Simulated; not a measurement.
**Nudged elastic band run: C2H6BNO**

Input:

```yaml
crystal:
  periodic: [false, false, false]
  atoms:
    - { symbol: C, position_ang: [-1.545164, -0.327747, 0.611331] }
    - { symbol: C, position_ang: [-0.138064, 0.162407, 0.767604] }
    - { symbol: O, position_ang: [0.917217, -0.907513, 0.647422] }
    - { symbol: B, position_ang: [0.943183, 0.069281, -0.282742] }
    - { symbol: "N", position_ang: [1.673675, 0.416435, -1.407762] }
    - { symbol: H, position_ang: [-2.226648, 0.524416, 0.531911] }
    - { symbol: H, position_ang: [-1.66295, -0.936083, -0.287479] }
    - { symbol: H, position_ang: [-1.858, -0.925632, 1.47262] }
    - { symbol: H, position_ang: [0.027649, 0.75802, 1.665401] }
    - { symbol: H, position_ang: [2.451525, -0.129659, -1.74396] }
    - { symbol: H, position_ang: [1.482977, 1.239074, -1.953847] }
basis:
  gaussian: { orbitals: def2-mTZVP }
hamiltonian:
  xc: pbe0
neb:
  order_check: false
  images: 7
  f_tol: 0.03
  max_iterations: 60
  final_atoms:
    - { symbol: C, position_ang: [-1.54346512, -0.35037823, 0.60518626] }
    - { symbol: C, position_ang: [-0.21383337, 0.33489811, 0.68757247] }
    - { symbol: O, position_ang: [0.95724048, -0.58887586, 0.90319314] }
    - { symbol: B, position_ang: [0.94748283, 0.10928701, -0.25122752] }
    - { symbol: "N", position_ang: [1.72152506, 0.24284687, -1.39255001] }
    - { symbol: H, position_ang: [-1.85200422, -0.741105, 1.57986273] }
    - { symbol: H, position_ang: [-2.30581348, 0.36180008, 0.27499363] }
    - { symbol: H, position_ang: [-1.52786291, -1.17891184, -0.10594489] }
    - { symbol: H, position_ang: [-0.18207484, 1.15880946, 1.40095207] }
    - { symbol: H, position_ang: [2.57799039, -0.27017096, -1.53438342] }
    - { symbol: H, position_ang: [1.48621518, 0.86479935, -2.14715546] }
  initial_path:
    images:
      - { positions_ang: [[-1.545164, -0.327747, 0.611331], [-0.138064, 0.162407, 0.767604], [0.917217, -0.907513, 0.647422], [0.943183, 0.069281, -0.282742], [1.673675, 0.416435, -1.407762], [-2.226648, 0.524416, 0.531911], [-1.66295, -0.936083, -0.287479], [-1.858, -0.925632, 1.47262], [0.027649, 0.75802, 1.665401], [2.451525, -0.129659, -1.74396], [1.482977, 1.239074, -1.953847]] }
      - { positions_ang: [[-1.48979627, -0.31820595, 0.56607814], [-0.09920548, 0.10164554, 0.83369155], [0.88604545, -0.96722698, 0.67502615], [1.02722747, 0.07498434, -0.21086275], [1.6566473, 0.49426072, -1.38703549], [-1.96832357, 0.32373667, 0.21155731], [-1.69630871, -1.01086783, -0.04388489], [-1.88425588, -0.5570475, 1.26662192], [0.06018708, 0.65097662, 1.7751692], [2.26378567, -0.10808357, -1.80302189], [1.30939692, 1.25882694, -1.86284025]] }
      - { positions_ang: [[-1.43442854, -0.30866489, 0.52082527], [-0.06034696, 0.04088407, 0.8997791], [0.85487389, -1.02694096, 0.7026303], [1.11127194, 0.08068768, -0.1389835], [1.6396196, 0.57208644, -1.36630899], [-1.70999914, 0.12305733, -0.10879637], [-1.72966741, -1.08565267, 0.19970921], [-1.91051175, -0.188463, 1.06062384], [0.09272517, 0.54393325, 1.88493741], [2.07604634, -0.08650814, -1.86208378], [1.13581685, 1.27857988, -1.77183349]] }
      - { positions_ang: [[-1.3790608, -0.29912384, 0.47557241], [-0.02148845, -0.01987739, 0.96586666], [0.82370234, -1.08665494, 0.73023445], [1.19531641, 0.08639103, -0.06710426], [1.62259191, 0.64991215, -1.34558248], [-1.45167471, -0.077622, -0.42915006], [-1.76302612, -1.1604375, 0.44330332], [-1.93676763, 0.1801215, 0.85462576], [0.12526325, 0.43688987, 1.99470561], [1.88830701, -0.06493271, -1.92114567], [0.96223677, 1.29833282, -1.68082674]] }
      - { positions_ang: [[-1.32369307, -0.28958278, 0.43031954], [0.01737007, -0.08063885, 1.03195421], [0.79253079, -1.14636892, 0.7578386], [1.27936089, 0.09209437, 0.00477499], [1.60556421, 0.72773787, -1.32485597], [-1.19335028, -0.27830133, -0.74950374], [-1.79638482, -1.23522233, 0.68689742], [-1.9630235, 0.548706, 0.64862769], [0.15780134, 0.3298465, 2.10447381], [1.70056769, -0.04335728, -1.98020756], [0.7886567, 1.31808576, -1.58981999]] }
      - { positions_ang: [[-1.37863608, -0.30478164, 0.47403622], [-0.04043079, 0.02324539, 0.94585877], [0.83370821, -1.00699565, 0.79417723], [1.19639137, 0.09639253, -0.05922564], [1.63455442, 0.60651512, -1.34177948], [-1.35801377, -0.39400225, -0.16716212], [-1.92374199, -0.83596673, 0.58392147], [-1.85423335, 0.11680154, 0.45998454], [0.0728323, 0.53708724, 1.92859338], [1.91992336, -0.1000607, -1.86875152], [0.96304632, 1.20476416, -1.72915386]] }
      - { positions_ang: [[-1.43357909, -0.3199805, 0.5177529], [-0.09823165, 0.12712963, 0.85976334], [0.87488563, -0.86762239, 0.83051587], [1.11342186, 0.10069069, -0.12322626], [1.66354464, 0.48529237, -1.35870299], [-1.52267725, -0.50970317, 0.41517949], [-2.05109915, -0.43671113, 0.48094553], [-1.7454432, -0.31510292, 0.2713414], [-0.01213675, 0.74432798, 1.75271294], [2.13927904, -0.15676412, -1.75729549], [1.13743594, 1.09144255, -1.86848772]] }
      - { positions_ang: [[-1.4885221, -0.33517937, 0.56146958], [-0.15603251, 0.23101387, 0.7736679], [0.91606305, -0.72824912, 0.8668545], [1.03045234, 0.10498885, -0.18722689], [1.69253485, 0.36406962, -1.3756265], [-1.68734074, -0.62540409, 0.99752111], [-2.17845632, -0.03745552, 0.37796958], [-1.63665305, -0.74700738, 0.08269825], [-0.09710579, 0.95156872, 1.57683251], [2.35863472, -0.21346754, -1.64583945], [1.31182556, 0.97812095, -2.00782159]] }
      - { positions_ang: [[-1.54346512, -0.35037823, 0.60518626], [-0.21383337, 0.33489811, 0.68757247], [0.95724048, -0.58887586, 0.90319314], [0.94748283, 0.10928701, -0.25122752], [1.72152506, 0.24284687, -1.39255001], [-1.85200422, -0.741105, 1.57986273], [-2.30581348, 0.36180008, 0.27499363], [-1.52786291, -1.17891184, -0.10594489], [-0.18207484, 1.15880946, 1.40095207], [2.57799039, -0.27017096, -1.53438342], [1.48621518, 0.86479935, -2.14715546]] }
```

Command:

```bash
$ dft run input.yaml --threads 2 --pin off --max-ram 3072MiB --backend cpu --events-out ev --progress --plain --runs-dir out
```

Output, in part (warnings, iteration lines, the closing report on the highest movable image, with atoms numbered from 0):

```
NEB end point (image 0): max|allowed force component| = 7.093e-3 eV/Å (the criterion of neb.relax_end_points is 1.000e-2)
NEB end point (image 8): max|allowed force component| = 1.139e-2 eV/Å (the criterion of neb.relax_end_points is 1.000e-2)
NEB iter   1: max|band force component| = 9.734e2 eV/Å  barrier→ = 229.1414 eV  barrier← = 229.1414 eV  Δτ_max = 0.2000 Å  (254 SCF iters)
NEB iter   2: max|band force component| = 1.741e2 eV/Å  barrier→ = 66.7768 eV  barrier← = 66.7768 eV  Δτ_max = 0.1944 Å  (233 SCF iters)
NEB iter   3: max|band force component| = 1.260e2 eV/Å  barrier→ = 44.5920 eV  barrier← = 44.5920 eV  Δτ_max = 0.1921 Å  (220 SCF iters)
NEB iter   4: max|band force component| = 7.561e1 eV/Å  barrier→ = 24.8119 eV  barrier← = 24.8119 eV  Δτ_max = 0.1976 Å  (217 SCF iters)
NEB iter   5: max|band force component| = 4.446e1 eV/Å  barrier→ = 14.0378 eV  barrier← = 14.0377 eV  Δτ_max = 0.1960 Å  (211 SCF iters)
NEB iter   6: max|band force component| = 2.468e1 eV/Å  barrier→ = 7.5112 eV  barrier← = 7.5112 eV  Δτ_max = 0.2000 Å  (212 SCF iters)
NEB iter   7: max|band force component| = 1.497e1 eV/Å  barrier→ = 3.4391 eV  barrier← = 3.4391 eV  Δτ_max = 0.2000 Å  (211 SCF iters)
NEB iter   8: max|band force component| = 1.064e1 eV/Å  barrier→ = 4.7008 eV  barrier← = 4.7007 eV  Δτ_max = 0.0974 Å  (216 SCF iters)
NEB iter   9: max|band force component| = 7.258e0 eV/Å  barrier→ = 2.5379 eV  barrier← = 2.5379 eV  Δτ_max = 0.2000 Å  (213 SCF iters)
NEB iter  10: max|band force component| = 4.667e0 eV/Å  barrier→ = 0.8162 eV  barrier← = 0.8162 eV  Δτ_max = 0.2000 Å  (217 SCF iters)
NEB iter  11: max|band force component| = 2.674e0 eV/Å  barrier→ = 0.3068 eV  barrier← = 0.3068 eV  Δτ_max = 0.1654 Å  (209 SCF iters)
NEB iter  12: max|band force component| = 1.048e0 eV/Å  barrier→ = 0.1388 eV  barrier← = 0.1388 eV  Δτ_max = 0.0473 Å  (207 SCF iters)
NEB iter  13: max|band force component| = 1.839e-1 eV/Å  barrier→ = 0.0956 eV  barrier← = 0.0956 eV  CI = image 6  Δτ_max = 0.0184 Å  (173 SCF iters)
NEB iter  14: max|band force component| = 6.450e-2 eV/Å  barrier→ = 0.0934 eV  barrier← = 0.0934 eV  CI = image 6  Δτ_max = 0.0050 Å  (167 SCF iters)
NEB iter  15: max|band force component| = 3.468e-2 eV/Å  barrier→ = 0.0928 eV  barrier← = 0.0928 eV  CI = image 6  Δτ_max = 0.0051 Å  (145 SCF iters)
NEB iter  16: max|band force component| = 1.217e-2 eV/Å  barrier→ = 0.0927 eV  barrier← = 0.0927 eV  CI = image 6  Δτ_max = 0.0000 Å  (338 SCF iters)
Total energy: -6380.78064838 eV, -234.4893637794 hartree
Atom 0 at    -1.555894    -0.367198     0.568317 Å, force    -0.002355    -0.004355    -0.012173 eV/Å
Atom 1 at    -0.166865     0.190727     0.761590 Å, force    -0.006528    -0.002283     0.002373 eV/Å
Atom 2 at     0.936456    -0.839923     0.707905 Å, force     0.002443     0.003053     0.002541 eV/Å
Atom 3 at     0.952007     0.107741    -0.250220 Å, force    -0.001531    -0.002498    -0.002324 eV/Å
Atom 4 at     1.697463     0.448529    -1.367630 Å, force    -0.002901     0.005759    -0.003350 eV/Å
Atom 5 at    -1.514477    -1.458505     0.612271 Å, force     0.001043     0.008043     0.001453 eV/Å
Atom 6 at    -2.236668    -0.030302     1.352768 Å, force     0.000030     0.001071     0.002058 eV/Å
Atom 7 at    -1.992070    -0.091906    -0.394991 Å, force     0.004499    -0.000975     0.007911 eV/Å
Atom 8 at    -0.045255     0.816080     1.644393 Å, force     0.000811    -0.004305     0.001847 eV/Å
Atom 9 at     2.501846    -0.078226    -1.670248 Å, force     0.003496    -0.003900     0.002329 eV/Å
Atom 10 at     1.488858     1.245982    -1.943656 Å, force     0.000993     0.000391    -0.002666 eV/Å
Dipole moment:     0.021904     0.323085    -0.397254 e Å
```

The run converged. The profile has 2 maxima (images 2, 6) with wells between them (image 4): this band takes more than one step, which may be the mechanism or a detour left from its start path. A vibrational analysis at the climbing image gives one clearly imaginary mode, 195i cm⁻¹: a first-order saddle point.

Final band (atoms are numbered from 1 in the order of the input):

```tsv
image	path coordinate (Å)	energy (kcal/mol)	dihedral H8–C1–C2–O3 (°)
0	0.00	0.0	71
1	0.82	1.1	100
2	1.65	2.1	130
3	2.47	1.0	160
4	3.29	0.0	-170
5	4.12	1.1	-140
6	4.94	2.1	-109
7	5.76	1.0	-79
8	6.58	0.0	-50
```

Run time: 5.8 min on 2 threads of Arm Neoverse V1, on a shared host, peak memory 0.27 GiB.
